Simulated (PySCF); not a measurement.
B(H)2(OH)(HNMe2) (C₂H₁₀BNO), SMILES OB.CNC (of its parts, which are bonded in the computed structure), neutral, multiplicity 1.

The structure is a stationary point at PBE0-D3(BJ)/def2-SVP. The structure was generated by enumeration; whether it is a known compound was not checked.

Method: PBE/def2-TZVP (PySCF).

Gas-phase values at a fixed geometry.

Question: Estimate the frontier levels, gap, dipole moment and polarisability. (The exact figures need the calculation; the answer reports its results.)

Answer: 
highest occupied level: -5.51 eV
lowest empty level: -0.15 eV
orbital gap: 5.36 eV
dipole moment: 0.944 e·Å
quadrupole, principal values (traceless, Buckingham form, about the centre of nuclear charge): -6.73, -1.71, 8.44 D·Å
mean static polarisability: 57.6 bohr³ (8.54 Å³)
polarisability, principal values: 51.3, 59.5, 62.0 bohr³
